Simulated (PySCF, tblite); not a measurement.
## Isomers of C15H11P

All values: TDDFT wB97X-D/6-31G*, gas phase, PySCF SCF with an in-house response code, fitting set def2-universal-JFIT up to Ne and JKFIT beyond, grid level 1 (kernel 0), vertical, one conformer each, geometries GFN2-xTB; core orbitals frozen in the response, virtual orbitals above 1.5 Eh left out. The lowest 6 singlets were sought, and the brightest is taken among them. The runs took 0.8 to 2 CPU minutes each on shared server CPUs. Energies are electronic, without zero-point or thermal terms, against the lowest isomer listed.

(1) Which of these isomers is lowest in DFT energy?
A. C1=C\C=P/c2ccc3ccccc3c2\C=C/1
B. C1=C\C=P/c2c(ccc3ccccc23)\C=C/1
C. C1=C\C=C/c2c(ccc3ccpcc23)\C=C/1

(2) Give energies, gaps and lowest singlets for all.

Results:

(1) A.

(2) 
```csv
isomer,DFT energy / kcal/mol,GFN2-xTB energy / kcal/mol,HOMO-LUMO gap / eV,S1 / eV,f(S1)
C1=C\C=P/c2c(ccc3ccccc23)\C=C/1,1.1,0.0,7.87,4.01,0.029
C1=C\C=P/c2ccc3ccccc3c2\C=C/1,0.0,0.5,7.89,4.09,0.016
C1=C\C=C/c2c(ccc3ccpcc23)\C=C/1,1.3,4.8,7.74,4.06,0.060
```

Hardware used for the timed runs behind this: one thread of Arm Neoverse N1. The hosts were shared with other jobs.
